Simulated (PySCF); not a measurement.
# Gas-phase XPS of `O=C1CC[SiH2]1`, computed

Species: C3H6OSi.
Bonds: O1–C2 (double), C2–C3, C3–C4, C4–Si5, C2–Si5. Hydrogens: H6, H7 on C3; H8, H9 on C4; H10, H11 on Si5.

Method: delta-SCF UKS SCAN, pcX-2 on the ionised atom, pcseg-1 elsewhere, spin-free X2C (PySCF). Each binding energy is the total energy of the core-ionised species, with the hole localised on one atom, minus that of the ground state; both are solved self-consistently, so orbital relaxation is included.

Problem. List the computed XPS lines with their assignment.

Solution. 
```json
{"atom(s)": "Si5", "environment": "SiH2 silicon", "level": "Si 2p3/2", "binding energy (eV)": "106.73", "2p1/2 (eV)": "107.35", "above the level's lowest (eV)": "0.00", "count": "1"}
{"atom(s)": "C4", "environment": "sp3 carbon bound to silicon", "level": "C 1s", "binding energy (eV)": "290.34", "2p1/2 (eV)": "–", "above the level's lowest (eV)": "0.00", "count": "1"}
{"atom(s)": "C3", "environment": "sp3 carbon next to a carbonyl", "level": "C 1s", "binding energy (eV)": "290.83", "2p1/2 (eV)": "–", "above the level's lowest (eV)": "+0.49", "count": "1"}
{"atom(s)": "C2", "environment": "carbonyl carbon", "level": "C 1s", "binding energy (eV)": "292.72", "2p1/2 (eV)": "–", "above the level's lowest (eV)": "+2.38", "count": "1"}
{"atom(s)": "O1", "environment": "carbonyl oxygen", "level": "O 1s", "binding energy (eV)": "537.80", "2p1/2 (eV)": "–", "above the level's lowest (eV)": "0.00", "count": "1"}
{"atom(s)": "Si5", "environment": "SiH2 silicon", "level": "Si 1s", "binding energy (eV)": "1846.41", "2p1/2 (eV)": "–", "above the level's lowest (eV)": "0.00", "count": "1"}
```

The listed C 1s values span 2.38 eV, from C4 (bonded to C, 2 H and Si) to C2 (bonded to O (double bond), C and Si). The widest gap between neighbouring values is 1.89 eV, between 290.83 and 292.72 eV. Summing the Pauling electronegativity differences to the bonded atoms, each weighted by its formal bond order, gives -1.35 for the lowest site and +1.13 for the highest; no listed site has a larger sum than the highest.

Problem. Which photon wavelength matches the Si 2p3/2 of Si5 threshold?

Solution. λ = hc/E = 12398.42 eV Å / 106.73 eV = 116.166 Å.

Spin contamination (⟨S²⟩ against 0.75 for a pure doublet) is marked for C 1s of C2 (0.86), which makes this value less certain. The 2p values aren't plain energy differences: one relaxed spin-free 2p hole is combined with a matrix within the shell (ground-state 2p orbital-energy differences and spin–orbit coupling). 2p3/2, the mean of its two sublevels, lies a third of the splitting below the shell's mean and 2p1/2 two thirds above it; the statistical areas are 2:1. 2p1/2 minus 2p3/2 (ligand field included): Si 0.62 eV. Geometry: GFN2-xTB; no solvent, vibrations or thermal averaging.

Run time: the PySCF run behind this (11 atoms in its input) took 88 s of wall time on one thread of Arm Neoverse N1, with a peak memory of 0.45 GiB. The host was shared with other jobs, which can slow a run.
